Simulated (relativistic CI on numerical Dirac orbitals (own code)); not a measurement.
Cn49+: q coefficients and field-shift factors

Calculated at this level of theory: Dirac-Coulomb-Breit CI, KLI orbitals optimised for each configuration, derivatives by finite differences, unscaled Slater integrals, QED left out (own radial code, finite nucleus).

Configuration list (outside the closed core [Kr] 4d10 4f14): 5s2 5p, 5s2 5d, 5s 5p2, 5p3, 5s2 5f, 5s 5p 5d, 5s 5p 5f, 5p 5d2. Levels of other configurations are missing.

With x = (α/α₀)² − 1 an excitation energy changes as ω = ω₀ + qx; K = 2q/ω₀ is the relative enhancement. Terms are leading LS components, so labels can repeat. The field-shift factor is F = δν/δ⟨r²⟩ for the transition from the lowest level.

Lowest level 5s2 5p 2P°_1/2.

| Level | ω₀ (cm⁻¹) | q (cm⁻¹) | F (GHz/fm²) |
| --- | --- | --- | --- |
| 5s 5p2 4P_1/2 | 932927 | 237000 | -26800 |
| 5s2 5p 2P°_3/2 | 2212594 | 3.887e+06 | -7920 |
| 5s 5p2 4P_3/2 | 3033305 | 4.109e+06 | -34400 |
| 5s 5p2 2D_5/2 | 3103732 | 4.115e+06 | -34300 |
| 5s 5p2 2D_3/2 | 3190064 | 4.08e+06 | -33600 |
| 5s 5p2 2P_1/2 | 3198662 | 4.072e+06 | -34100 |
| 5s2 5d 2D_3/2 | 3653250 | 3.963e+06 | -8020 |
| 5s2 5d 2D_5/2 | 4021808 | 4.382e+06 | -7640 |
| 5p3 2P°_3/2 | 4111538 | 4.348e+06 | -60100 |
| 5s 5p 5d 4F°_3/2 | 4412742 | 4.214e+06 | -34400 |
| 5s 5p 5d 4F°_5/2 | 4480096 | 4.227e+06 | -34200 |
| 5s 5p 5d 4D°_1/2 | 4568713 | 4.195e+06 | -34200 |
| 5s 5p 5d 2P°_3/2 | 4579501 | 4.187e+06 | -34500 |

At this charge energies of transitions that change n are usually good to better than 1 %, and those within a shell (Δn = 0) to a few per cent.

Task: Which transition from the lowest level has the largest |K|?

Result: 5s2 5p 2P°_3/2 at 2212594 cm⁻¹, K = 3.51.
